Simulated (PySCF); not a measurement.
**Partial charges of `CC#CC1(S)CC1`**

C6H8S.
Structure used (GFN2-xTB), in Å, numbered top down from 1:
```xyz
15
C6H8S angstrom
C      3.004   -0.616   -0.009
C      1.607   -0.254   -0.087
C      0.440    0.020   -0.144
C     -0.927    0.415   -0.229
S     -1.173    2.007   -1.086
C     -2.006   -0.610   -0.441
C     -1.887    0.078    0.882
H      3.154   -1.361    0.772
H      3.601    0.265    0.224
H      3.336   -1.028   -0.961
H     -0.491    2.736   -0.204
H     -2.829   -0.337   -1.085
H     -1.706   -1.644   -0.518
H     -2.630    0.817    1.143
H     -1.498   -0.480    1.721
```

Density: PBE0/pcSseg-1 (PySCF); schemes: Mulliken, IAO, Hirshfeld and ESP-fitted. Geometry: GFN2-xTB, one conformer, isolated molecule. GFN2-xTB frequencies show an imaginary mode (24i cm⁻¹), so this geometry is no minimum at that level.

Question: What partial charge does each atom carry?

Answer: In e:

```csv
atom,environment,Mulliken,IAO,Hirshfeld,ESP-fitted
C1,propargylic carbon,-0.191,-0.435,-0.097,-0.580
C2,alkyne carbon,-0.294,-0.048,-0.052,+0.274
C3,alkyne carbon,+0.309,-0.086,-0.077,-0.526
C4,sp3 carbon bound to sulfur,-0.718,-0.076,+0.005,+0.380
S5,thiol sulfur,-0.017,-0.050,-0.043,-0.315
C6,three-membered-ring carbon,-0.120,-0.274,-0.082,-0.226
C7,three-membered-ring carbon,-0.105,-0.281,-0.087,-0.391
H8,methyl hydrogen,+0.145,+0.171,+0.060,+0.193
H9,methyl hydrogen,+0.146,+0.171,+0.060,+0.182
H10,methyl hydrogen,+0.148,+0.171,+0.060,+0.186
H11,S–H hydrogen,+0.141,+0.094,+0.051,+0.212
H12,methylene hydrogen,+0.143,+0.160,+0.051,+0.143
H13,methylene hydrogen,+0.141,+0.162,+0.055,+0.147
H14,methylene hydrogen,+0.138,+0.161,+0.047,+0.126
H15,methylene hydrogen,+0.136,+0.159,+0.052,+0.194
```

Mean size of the charges over all atoms: ESP-fitted 0.272 e, Mulliken 0.193 e, IAO 0.166 e, Hirshfeld 0.059 e. Each set sums to the total charge, 0, to within 0.001 e. The ESP scheme fits charges at the nuclei, held to the total charge, to the electrostatic potential on points at 1.4 to 2.0 times the van der Waals radii. The IAO scheme projects the occupied orbitals on a minimal set of polarised atomic orbitals and counts the electrons in each atom's part of it.

Lowest charge. The schemes don't all agree: Mulliken C4 (-0.718); IAO C1 (-0.435); Hirshfeld C1 (-0.097); ESP-fitted C1 (-0.580).

Highest charge. The schemes don't all agree: Mulliken C3 (+0.309); IAO H8, H9 and H10 (+0.171); Hirshfeld H8, H9 and H10 (+0.060); ESP-fitted C4 (+0.380).

Question: How many electrons does the Hirshfeld scheme count on S5?

Answer: Z − q = 16 − (-0.043) ≈ 16.044.

Question: Sum the charges by element, for elements with more than one atom.

Answer: 
```
element  atoms  Mulliken     IAO  Hirshfeld  ESP-fitted
      C      6    -1.120  -1.199     -0.390      -1.068
      H      8    +1.137  +1.249     +0.434      +1.383
```

These values come from a run that also computed NMR shieldings. On Arm Neoverse V2, one thread, shared host with 32 logical CPUs at a one-minute load of 5.5, this took 15 s of wall time and 0.74 GiB of memory at its peak.
